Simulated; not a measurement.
Reaction (formal exchange of groups at a C–N bond): `OCCN[SiH3]` + BH₃ → `BCCO` + `N[SiH3]`

Program: an electronic-structure code. Geometries: PBE0-D4/def2-TZVP. ΔE: electronic, gas phase. CBS: MP2 limit from def2 TZ/QZ plus the TZ coupled-cluster correction, frozen cores. This one scheme is used for every species. Functionals use def2-TZVPP. HSE06 is defined as in plane-wave codes. One conformer a species, not always the lowest.

**Question.** Is it downhill or uphill in electronic energy at CCSD(T)/CBS, and by how much? (Best estimate.)

**Answer.** The calculation gave: Downhill: ΔE = -17.7 kcal/mol.

**Question.** What do these levels give: BLYP-D4, r2SCAN0-D4, PBE-QIDH, PBE, HSE06, LC-ωPBE, RPA@PBE/def2-TZVPP, MP2/def2-TZVPP, CCSD/def2-TZVPP, CCSD(T)/def2-TZVPP, MP2/CBS(def2), CCSD/CBS(def2)? (Best estimate.)

**Answer.** The calculation gave: BLYP-D4 -16.9, r2SCAN0-D4 -18.7, PBE-QIDH -18.2, PBE -19.7, HSE06 -19.3, LC-ωPBE -18.9, RPA@PBE/def2-TZVPP -15.2, MP2/def2-TZVPP -17.3, CCSD/def2-TZVPP -17.1, CCSD(T)/def2-TZVPP -17.0, MP2/CBS(def2) -18.1, CCSD/CBS(def2) -17.8 kcal/mol.

**Question.** What do rigid-rotor, harmonic-oscillator terms from PBE0-D4/def2-TZVP frequencies (298.15 K, 1 bar) make of the CCSD(T)/CBS value? (Estimate.)

**Answer.** Computed: ΔZPE = +0.6 kcal/mol, ΔH = -17.3 kcal/mol, ΔS = 31 J/(mol·K), ΔG = -19.5 kcal/mol.

Largest T1 diagnostic among the species: 0.010.

Leaving LDA and LC-ωPBE aside and taking each functional with its dispersion term where it has one, the values, not all of them listed here, spread over 2.8 kcal/mol, from B97M-V to BHLYP-D4. The D4 term adds +1.5 kcal/mol with B3LYP and +0.9 kcal/mol with PBE0; it sums over pairs of atoms, weighted by their polarisabilities, and B3LYP, whose exchange is more repulsive, gets the larger term.

B3LYP here is the variant with VWN-RPA as its local correlation; programs differ in this.

Wall times of runs on species here (4 to 14 atoms): BLYP-D4/def2-TZVPP single point (4 runs), 0.5 to 2.7 s each; BHLYP-D4/def2-TZVPP single point (4 runs), 0.4 to 3.9 s each; LC-wPBE/def2-TZVPP single point (3 runs), 0.7 to 3.4 s each; B97M-V/def2-TZVPP single point (4 runs), 1.1 to 12 s each; PBE0-D4/def2-TZVP relaxation (4 runs), 2 to 45 s each; PBE0-D4/def2-TZVP vibrational analysis (4 runs), 3.5 s to 3.7 min each. They ran on 2 to 4 threads of various Arm Neoverse and Intel Xeon processors (where recorded). Some hosts were shared, so the times are rough. The program was a development build.
